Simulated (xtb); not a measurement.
xtb input (GFN2-xTB):

```bash
xtb mol.xyz --gfn 2 --ohess tight --chrg 0 --uhf 1
```
mol.xyz:
```
11

C      2.45017351    -0.00123371     0.46710191
Si     1.00199661    -0.28977207    -0.60841181
O     -0.40177917     0.01660661     0.20596564
Si    -2.03703897     0.17392735     0.23390258
H      2.45748107     1.06470550     0.87273721
H      2.47743592    -0.67758822     1.32157302
H      3.41126822    -0.11540066    -0.02358099
H      1.03883589     0.58136457    -1.78906171
H     -2.67861858    -1.10274761    -0.12747525
H     -2.41245145     1.15963907    -0.80547302
H     -2.43870923     0.61519725     1.56352798
```

End of the output:

```
 found            1  significant imaginary frequency
 writing imag mode distorted coords to xtbhess.xyz
 for further optimization.

optimized geometry written to: xtbopt.xyz

           -------------------------------------------------
          | TOTAL ENERGY              -13.275140030411 Eh   |
          | TOTAL ENTHALPY            -13.195057357134 Eh   |
          | TOTAL FREE ENERGY         -13.234362988635 Eh   |
          | GRADIENT NORM               0.000223285085 Eh/α |
          | HOMO-LUMO GAP               2.619107696899 eV   |
           -------------------------------------------------

------------------------------------------------------------------------
------------------------------------------------------------------------
 total:
 SCF:
 ANC optimizer:
 analytical hessian:
```
